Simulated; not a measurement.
All-electron atom: Cm1.5+ in [Rn] 5f(up 3.5, down 3.5) 6d(up 0.5, down 0.5) 7s(up 0.5, down 0) (fractional occupations, a model configuration).

Method: scalar-relativistic Kohn-Sham, PBE, spin-polarised, spherical densities, point nucleus; computed with a radial shooting solver on a logarithmic mesh with Libxc functionals.

Energy parts (hartree):
part                       energy
total                 -31225.1889
kinetic                37515.3182
electron-nucleus      -79727.7140
Hartree                11496.9638
exchange-correlation    -509.7569

Orbitals (lengths in bohr, moments of r in powers of bohr):
orbital,occ.,eigenvalue (hartree),<r>
1s up,1,-4740.516,0.01277
1s down,1,-4740.516,0.01277
2s up,1,-901.4655,0.05363
2s down,1,-901.4654,0.05363
2p up,3,-736.2558,0.05065
2p down,3,-736.2558,0.05065
3s up,1,-231.0877,0.1385
3s down,1,-231.0877,0.1385
3p up,3,-185.7359,0.1439
3p down,3,-185.7359,0.1439
3d up,5,-149.2012,0.1312
3d down,5,-149.2011,0.1312
4s up,1,-60.72380,0.2986
4s down,1,-60.72369,0.2986
4p up,3,-45.95049,0.3237
4p down,3,-45.95036,0.3237
4d up,5,-32.05511,0.3351
4d down,5,-32.05496,0.3351
4f up,7,-17.65227,0.3275
4f down,7,-17.65214,0.3275
5s up,1,-14.12474,0.6128
5s down,1,-14.12463,0.6128
5p up,3,-9.46385,0.6923
5p down,3,-9.46371,0.6923
5d up,5,-4.81704,0.8044
5d down,5,-4.81675,0.8043
5f up,3.5,-0.61878,1.223
5f down,3.5,-0.61735,1.219
6s up,1,-2.43000,1.344
6s down,1,-2.42892,1.343
6p up,3,-1.32369,1.677
6p down,3,-1.32064,1.673
6d up,0.5,-0.41215,2.713
6d down,0.5,-0.40202,2.696
7s up,0.5,-0.47731,3.422
7s down,0,-0.46418,3.421

The highest occupied level is 6d down at -10.939 eV. The configuration is held as typed, so some empty levels lie below it. The density falls to 0.001 e/bohr^3 at r = 4.29 bohr. Summed over all electrons, <r^2> = 66.57 bohr^2, which gives a Langevin (diamagnetic) susceptibility term of -52.7 x 10^-6 cm^3/mol. Spin moment in Bohr magnetons: 0.5.

Run time: the run behind this took 0.52 s (wall time) on one thread (processor not recorded).
